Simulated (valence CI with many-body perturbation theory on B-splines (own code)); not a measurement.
**Sensitivity of CI+MBPT for Fr¹⁵⁺**

Computed by configuration interaction combined with many-body perturbation theory (CI+MBPT): four valence electrons over a frozen Dirac-Fock core [Xe] 4f14, radial functions for each j: 6 s, 6 p, 5 d, 5 f, 1 g, with the one-electron correlation potential Σ1, the two-electron term Σ2, the three-electron term Σ3, Breit, model QED; selected CI, second order for the rest, scaled by the run's own slope (own B-spline code, finite nucleus).

No measured levels were compared; by estimate terms of the open shell hold to 2 to 4 % of their energy, and close levels can change places. Only levels of the ground parity were solved; by the run's estimate the other parity begins above the list, which can be wrong where configurations are misplaced.

The reference run has the lowest level (5d3/2^4) J=0 and an ionisation energy of 325.300 eV. Its largest variational space holds 9812 state functions.

Levels are named by their leading jj configuration (3d3/2^4 stands for four electrons in 3d with j = 3/2), which in mixed levels can hold well under half, so a name can repeat and another be missing. Letters in brackets count levels of one name in rising energy.

Changed runs:
A. averaging of valence orbitals over low configurations on → off
B. Davidson tolerance 2e-05 → 0.0003; scale of Σ1 1 → 0; scale of Σ2 1 → 0; three-electron term on → off
C. scale of Σ1 1 → 1.1
D. factor on the speed of light 1 → 1.1 (bad on purpose)

Excitation energies of the reference run in cm⁻¹, and shifts in cm⁻¹:

```tsv
Level	Reference	A	B	C	D
(5d3/2^3 5d5/2) J=1	37093	+12	-1447	+104	-8647
(5d3/2^3 5d5/2) J=2	54462	+15	-1182	+126	-10713
(5d3/2^3 5d5/2) J=4	56947	+15	+76	+107	-8776
(5d3/2^3 5d5/2) J=3	60990	+14	-526	+122	-10394
(5d3/2^2 5d5/2^2) J=0	89541	+15	-3105	+203	-16686
(5d3/2^2 5d5/2^2) J=4 [a]	93598	+24	-1727	+211	-17297
(5d3/2^2 5d5/2^2) J=2 [a]	94252	+11	-1883	+188	-15018
(5d3/2^2 5d5/2^2) J=3 [a]	96208	+22	-1224	+203	-16418
(5d3/2^2 5d5/2^2) J=5	103706	+27	-325	+209	-16973
(5d3/2^2 5d5/2^2) J=1	107315	+12	-2498	+213	-17425
(5d3/2^2 5d5/2^2) J=6	109199	+31	+143	+211	-17155
(5d3/2^2 5d5/2^2) J=4 [b]	115333	+23	-385	+213	-17398
Ionisation energy (eV)	325.300	+0.0037	-3.419	+0.204	+0.021
```

Time and hardware: 5 timed runs behind this needed 61 to 66 s of wall time each (median 63 s), on one thread of Arm Neoverse V1. The hosts were shared with other jobs.
